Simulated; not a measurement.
Values are calculated unless marked as measured or tabulated.
Rn+, configuration [Xe] 4f14 5d10 6s1 6p5 7s1 (not the ground configuration).

Level of theory: Dirac Kohn-Sham, PBE, spin-unpolarised, spherical densities, finite nucleus; open shells are shared between the two j in proportion to 2j + 1; Fermi nuclear charge, rms radius 5.6915 fm (a radial shooting solver on a logarithmic mesh with Libxc functionals).

Energy parts (eV):
part                       energy
total                  -642476.66
kinetic                 761049.84
electron-nucleus      -1635466.35
Hartree                 243468.52
exchange-correlation    -11528.67

Orbitals (lengths in bohr, moments of r in powers of bohr; r(max) is where P^2 peaks):
orbital     occ.  eigenvalue (eV)      <r^2>    r(max)      <r>   <1/r>
1s1/2          2        -98370.74  0.0003154  0.009126  0.01505   109.2
2s1/2          2        -17909.53   0.004698   0.05366  0.06253   27.24
2p1/2          2        -17241.53   0.003278   0.03889  0.05103   27.20
2p3/2          4        -14491.09   0.004452   0.04708  0.06045   21.08
3s1/2          2        -4403.192    0.03039    0.1511   0.1626   9.968
3p1/2          2        -4097.891    0.02747    0.1403   0.1532   9.882
3p3/2          4        -3475.828    0.03371    0.1568   0.1703   8.274
3d3/2          4        -2976.666    0.02553    0.1212   0.1475   8.175
3d5/2          6        -2846.414    0.02721    0.1257   0.1526   7.830
4s1/2          2        -1061.136     0.1436    0.3381   0.3565   4.253
4p1/2          2        -926.1390     0.1446    0.3347   0.3563   4.145
4p3/2          4        -769.7808     0.1742    0.3674   0.3915   3.590
4d3/2          4        -550.4486     0.1776    0.3569   0.3924   3.400
4d5/2          6        -521.3128     0.1875    0.3666   0.4033   3.279
4f5/2          6        -235.0443     0.1937    0.3187   0.4043   2.975
4f7/2          8        -228.0023     0.1991    0.3230   0.4101   2.929
5s1/2          2        -215.8468     0.6628    0.7210   0.7696   1.821
5p1/2          2        -166.8693     0.7398    0.7491   0.8111   1.705
5p3/2          4        -134.1605     0.8998    0.8227   0.8946   1.503
5d3/2          4         -63.6933      1.265    0.9197    1.052   1.254
5d5/2          6         -59.2320      1.347    0.9463    1.086   1.210
6s1/2          1         -35.0799      3.646     1.627    1.805  0.7241
6p1/2    1.66667         -22.8298      4.858     1.826    2.076  0.6226
6p3/2    3.33333         -18.4267      6.122     2.040    2.330  0.5468
7s1/2          1          -7.3032      23.03     4.081    4.540  0.2774

The highest occupied level is 7s1/2 at -7.303 eV. The electron density at the nucleus is 3.76e+06 e/bohr^3. Summed over all electrons, <r^2> = 81.15 bohr^2, which gives a Langevin (diamagnetic) susceptibility term of -64.3 x 10^-6 cm^3/mol. The density falls to 0.001 e/bohr^3 at r = 4.91 bohr.

Time and hardware: the run behind this took 0.26 s of wall time on one thread (processor not recorded).
